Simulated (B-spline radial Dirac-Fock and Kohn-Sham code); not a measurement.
**Md⁶⁵⁺: scattering cross sections and density moments**

System: mendelevium as Md⁶⁵⁺ in the configuration [Ar] 3d10 4s2 4p6.

Input of the calculation (task.json; shells as n, l, electrons):

```json
{"items": [{
  "Z": 101,
  "q": 65,
  "cfg": [[1, 0, 2], [2, 0, 2], [2, 1, 6], [3, 0, 2], [3, 1, 6], [3, 2, 10], [4, 0, 2], [4, 1, 6]],
  "A": 258,
  "rrms": 5.8921,
  "do": ["scatter"],
  "s": [0.0, 0.05, 0.1, 0.15, 0.2, 0.25, 0.3, 0.35, 0.4, 0.45, 0.5, 0.6, 0.7, 0.8, 0.9, 1.0, 1.1, 1.2, 1.4, 1.6, 1.8, 2.0, 2.5, 3.0, 3.5, 4.0, 5.0, 6.0],
  "pz": [0, 0.1, 0.2, 0.3, 0.4, 0.5, 0.6, 0.8, 1.0, 1.2, 1.4, 1.6, 1.8, 2.0, 2.5, 3.0, 4.0, 5.0, 7.0, 10.0, 15.0, 20.0, 30.0, 40.0, 60.0, 100.0],
  "hv_scatter": [1000, 2000, 10000, 17479.3, 30000, 100000, 200000, 500000]
}]}
```

Command: `python xray_run.py task.json out`

Level of theory: Dirac-Fock densities; a radial B-spline solver.

- Sum of ⟨r⟩: 4.724 bohr
- Sum of ⟨r²⟩: 0.9681 bohr²
- Sum of ⟨1/r⟩: 789.67 per bohr
- Langevin diamagnetic susceptibility: -0.767 × 10⁻⁶ cm³/mol
- Lamb shielding (α²/3)Σ⟨1/r⟩: 14020 ppm

Coherent scattering is the Thomson cross section weighted by f₀², without anomalous dispersion; incoherent scattering is Klein-Nishina weighted by S. The Lamb formula is the non-relativistic shielding expression. Electron correlation is left out. A dash stands where the photon energy is too low for the impulse approximation behind that column.

```
hν (keV)  coherent (b)  incoherent (b)  incoherent per electron (b)
       1         861.0               –                            –
       2         857.7               –                            –
      10         763.7               –                            –
 17.4793         620.0               –                            –
      30         413.2           5.559                        0.154
     100         88.28           11.01                        0.306
     200         28.97           11.62                        0.323
     500         5.763           9.596                        0.267
```

Incoherent scattering overtakes coherent scattering between 200 and 500 keV.
